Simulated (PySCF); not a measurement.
Screening by computed properties: pick the candidate that meets the target.

All species are isolated and taken at one optimised geometry, non-relativistic unless stated; the electronic structure was computed with PySCF and density fitting.

Dipoles, sizes and rotational constants follow the conformer. The torsions of the flexible species, by atom-mapped SMILES:
- `[H]/[C:1]=[C:2]([C:3]#[N:4])/[CH:5]=[CH:6]/[Cl:7]`: C1–C2–C5–C6 180°
- `[CH2:1][O:2][C:3]1=[C:4]([S@:5]([CH3:6])=[O:7])[CH2:8]1`: C1–O2–C3–C4 -174°, C3–C4–S5–C6 138°
- `[CH3:1][C:2]#[C:3][SiH2:4][N:5]([SiH3:6])[CH:7][O-:8]`: C2–C3–Si4–N5 -9°, C3–Si4–N5–Si6 81°, Si4–N5–C7–O8 160°

Task: Wanted: smallest rotational constant between 0.7 GHz and 1 GHz (GFN2-xTB) and isotropic g value above 2.0024 (unrestricted B3LYP/pcH-1, mean-field spin–orbit), at GFN2-xTB geometries. Which candidate meets both?
A. `[H]/[C]=C(C#N)/C=C/Cl` [radical]
B. `CC#C[SiH2]N([SiH3])[CH][O-]` [radical]
C. `[CH2]OC1=C([S@](C)=O)C1` [radical]
D. `C#CC1=[C]SC[C@@H]1C` [radical]

Result: C. Computed values:
| species | smallest rotational constant | isotropic g value |
| --- | --- | --- |
| CC#C[SiH2]N([SiH3])[CH][O-] [radical] | 0.599 GHz | 2.00278 |
| [CH2]OC1=C([S@](C)=O)C1 [radical] | 0.813 GHz | 2.00291 |
| [H]/[C]=C(C#N)/C=C/Cl [radical] | 0.891 GHz | 2.00203 |
| C#CC1=[C]SC[C@@H]1C [radical] | 1.058 GHz | 2.00344 |

Time and hardware: 4 timed runs behind this (inputs of 10 to 17 atoms) took 36 s to 2.3 min of wall time each, on one thread of various AMD EPYC and Arm Neoverse processors. The hosts were shared, so the times are rough.
